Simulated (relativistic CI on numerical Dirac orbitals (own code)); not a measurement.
**Slater and spin-orbit integrals, Fm29+**

Computed by Dirac-Coulomb-Breit CI, separate exchange-only KLI orbitals for each configuration, a model potential for QED, unscaled Slater integrals (own radial code, finite nucleus).

Slater integrals F^k, G^k are unscaled and averaged over j, outside the closed core [Kr] 4d10 4f14; ζ comes from projecting the Hamiltonian with its Breit term on Σ l·s of the shell.

- 5s²5p⁶5d³: F^2(5d,5d) = 160930, F^4(5d,5d) = 111500, ζ(5d) = 62149 cm⁻¹; <r>(5d) = 0.6472, <r^2>(5d) = 0.4706 (bohr units).
- 5s²5p⁶5d²5f: F^2(5d,5d) = 160920, F^4(5d,5d) = 111480, ζ(5d) = 62338, F^2(5d,5f) = 151810, F^4(5d,5f) = 103970, G^1(5d,5f) = 187900, G^3(5d,5f) = 120990, G^5(5d,5f) = 88651, ζ(5f) = 10337 cm⁻¹; <r>(5d) = 0.647, <r^2>(5d) = 0.4705, <r>(5f) = 0.698, <r^2>(5f) = 0.5521 (bohr units).
- 5s²5p⁵5d⁴: ζ(5p) = 608710, F^2(5d,5d) = 161010, F^4(5d,5d) = 111550, F^2(5p,5d) = 166220, G^1(5p,5d) = 205680, G^3(5p,5d) = 131620, ζ(5d) = 62387 cm⁻¹; <r>(5p) = 0.5923, <r^2>(5p) = 0.393, <r>(5d) = 0.6467, <r^2>(5d) = 0.47 (bohr units).

(1) Give the Racah parameters of the d shell in 5s²5p⁶5d³.

Averages of the first 10 configurations, taken without configuration mixing, which lowers the lowest level and can move excited configurations by several eV; other configurations of the list can lie among them:

```
Configuration  Parity  States  Average energy above the lowest level (eV)
    5s²5p⁶5d³    even     120                                        36.8
  5s²5p⁶5d²5f     odd     630                                       207.2
    5s²5p⁵5d⁴     odd    1260                                       216.9
  5s²5p⁶5d²6s    even      90                                       225.9
  5s²5p⁶5d²5g    even     810                                       359.2
     5s5p⁶5d⁴    even     420                                       383.1
  5s²5p⁶5d²6p     odd     270                                       296.2
 5s²5p⁶5d5f6s     odd     280                                       397.6
   5s5p⁶5d³5f     odd    3360                                       552.5
 5s²5p⁶5d6s6p     odd     120                                       486.9
```

Answers

(1) B = F²/49 − 5F⁴/441 = 2020 cm⁻¹ and C = 35F⁴/441 = 8849 cm⁻¹.

Run time: the run behind this took 3.8 s (wall time) on one thread of Intel Xeon Platinum 8375C (Ice Lake). The host was shared with other jobs, which can slow a run.
